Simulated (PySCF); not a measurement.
**Ionisation energy of Ra⁵¹⁺ by level of theory**

Ra⁵¹⁺ [Kr] 4d1 (2D) → Ra⁵²⁺ [Kr] (1S), as a difference of total energies. Calculation: PySCF 2.14, in an even-tempered Gaussian basis (18 s from 6.6 bohr⁻², ratio 2.5; 14 p from 8.6 bohr⁻², ratio 2.5; 8 d from 8.6 bohr⁻², ratio 2.5; 4 f from 35 bohr⁻², ratio 2.7; 3 g from 53 bohr⁻², ratio 2.7); the spin-free X2C one-electron Hamiltonian (Gaussian nucleus). Correlated levels: outer shells: [Ar] 3d10 frozen; virtual orbitals above 40 to 60 times the deepest correlated orbital energy dropped. The calculations carry no spin-orbit coupling.

```csv
method,ionisation energy (eV)
UHF,2848.1
LDA,2851.1
PBE,2851.3
PBE0,2851.0
r2SCAN,2850.3
MP2 (outer shells),2847.9
SCS-MP2 (outer shells),2847.9
```

A first-order spin-orbit estimate (lowest level to lowest level, LS coupling) adds 28.388 eV.

Breit and QED terms and the two-electron picture change are absent.

First order in ζ underestimates the shift of j = l − 1/2 levels at high Z.

For comparison: 2876 ± 4 eV (theoretical estimate listed by NIST; NIST Atomic Spectra Database, ionization energies).
